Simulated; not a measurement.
`C[B](N)[GaH2]` + H₂Te → `C[B]([GaH2])[TeH]` + NH₃  (ligand exchange at a B–N bond)

Computed with an electronic-structure code on PBE0-D4/def2-TZVP structures; ΔE is electronic, products minus reactants. CCSD(T)/CBS is the MP2 limit (def2-TZVPP, def2-QZVPP) plus CCSD(T) − MP2 in def2-TZVPP, frozen cores. This one scheme is used for every species. Functionals use def2-TZVPP. Elements past krypton have def2 core potentials. For Ga, Te outer-core shells are correlated without core-valence functions, which leaves a few kJ/mol of doubt a bond. Scalar relativity is left out up to krypton. One conformer a species, not always the lowest.

```json
{"level": "revPBE-D4", "ΔE (kJ/mol)": "45.6"}
{"level": "r2SCAN-D4", "ΔE (kJ/mol)": "49.1"}
{"level": "PBE0", "ΔE (kJ/mol)": "52.9"}
{"level": "CCSD/def2-SVP", "ΔE (kJ/mol)": "74.8"}
```

(1) What does CCSD(T)/CBS give? (Best estimate.)

Largest T1 diagnostic among the species: 0.014.

## Answers

(1) Computed: +42.6 kJ/mol. The listed levels differ from it by 3.0, 6.5, 10.3, 32.2 kJ/mol.

The D4 term adds −6.8 kJ/mol with B3LYP and −3.7 kJ/mol with PBE0; it sums over pairs of atoms, weighted by their polarisabilities, and B3LYP, whose exchange is more repulsive, gets the larger term. From BLYP to BHLYP (50 % exact exchange), in def2-TZVPP and without D4, ΔE moves by +4.9 kJ/mol. At CCSD(T), def2-SVP lies +29.7 kJ/mol from the extrapolated value and def2-TZVPP +7.5 kJ/mol.

B3LYP here is the variant with VWN-RPA as its local correlation; programs differ in this.

CCSD(T)/CBS has its own doubt, a few kJ/mol and more with outer-core shells, so smaller differences from it don't rank the levels.

Wall-clock times of runs on species here (3 to 11 atoms): revPBE-D4/def2-TZVPP single point (4 runs), 0.3 to 3.6 s each; r2SCAN-D4/def2-TZVPP single point (4 runs), 0.6 to 7.5 s each; MP2/def2-QZVPP single point (2 runs), 29 to 43 s each; CCSD(T)/def2-TZVPP single point (4 runs), 0.75 s to 6.2 min each. They ran on 2 to 4 threads of various AMD EPYC, Arm Neoverse and Intel Xeon processors (where recorded). Some hosts were shared with other jobs. The program was a development build.
